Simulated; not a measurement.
Ionisation ladder of praseodymium, from Pr to Pr21+. Each ion is in the ground configuration listed by NIST, and IE = E(next ion) - E(this ion). All-electron calculation, Dirac Kohn-Sham, PBE, spin-unpolarised, spherical densities, point nucleus; open shells are shared between the two j in proportion to 2j + 1. Program: a radial shooting solver on a logarithmic mesh with Libxc functionals.

species          configuration  E (hartree)  IE, Delta-SCF (eV)  IE, NIST (eV)       kind  error (eV)
Pr                [Xe] 4f3 6s2   -9242.6113               5.722          5.470  semi-emp.      +0.252
Pr+               [Xe] 4f3 6s1   -9242.4010              10.624          10.63  semi-emp.      -0.007
Pr2+                  [Xe] 4f3   -9242.0106              21.523         21.624       exp.      -0.101
Pr3+                  [Xe] 4f2   -9241.2196              38.939          38.98  semi-emp.      -0.042
Pr4+                  [Xe] 4f1   -9239.7886              58.834          57.53  semi-emp.      +1.304
Pr5+                      [Xe]   -9237.6265              91.089             82     theory      +9.089
Pr6+     [Kr] 4d10 4f1 5s2 5p4   -9234.2791              95.976             97     theory      -1.024
Pr7+     [Kr] 4d10 4f1 5s2 5p3   -9230.7520              110.53            112     theory        -1.5
Pr8+     [Kr] 4d10 4f1 5s2 5p2   -9226.6899              128.76            131     theory        -2.2
Pr9+         [Kr] 4d10 4f2 5s2   -9221.9579              140.91            148     theory        -7.1
Pr10+        [Kr] 4d10 5s2 5p1   -9216.7797              159.50            162     theory        -2.5
Pr11+            [Kr] 4d10 5s2   -9210.9181              200.56            196     theory        +4.6
Pr12+            [Kr] 4d10 5s1   -9203.5476              218.32          217.0  semi-emp.        +1.3
Pr13+                [Kr] 4d10   -9195.5247              351.72            350     theory        +1.7
Pr14+                 [Kr] 4d9   -9182.5993              383.49            378     theory        +5.5
Pr15+                 [Kr] 4d8   -9168.5063              415.96            412     theory        +4.0
Pr16+                 [Kr] 4d7   -9153.2199              449.13            445     theory        +4.1
Pr17+                 [Kr] 4d6   -9136.7148              482.96            478     theory        +5.0
Pr18+                 [Kr] 4d5   -9118.9663              517.45            516     theory        +1.5
Pr19+                 [Kr] 4d4   -9099.9503              552.58            554     theory        -1.4
Pr20+                 [Kr] 4d3   -9079.6433              588.34            590     theory        -1.7
Pr21+                 [Kr] 4d2   -9058.0223              624.70            627     theory        -2.3

Reference values: NIST Atomic Spectra Database (exp. = measured, semi-emp. = semi-empirical, theory = theoretical value adopted there). The ionisation energy per charge of the ion left behind rises most, in proportion, at Pr13+ ([Kr] 4d10), from 16.794 to 25.123 eV. Against the entries that are not theoretical the mean signed error is +1.1 % and the largest +4.6 %. Spin polarisation and multiplet splitting are left out, so open shells lie too high by an amount that depends on their filling. Sharing an open shell by 2j + 1 raises it above the true ground level by a part of the spin-orbit splitting, which enters the differences from NIST.

Beside tabulated values, note that spin-unpolarised runs miss the spin-polarisation part of the exchange energy of open shells.

Run times: 23 timed runs behind this took 0.12 to 0.22 s of wall time each (median 0.14 s), on one thread (processor not recorded).
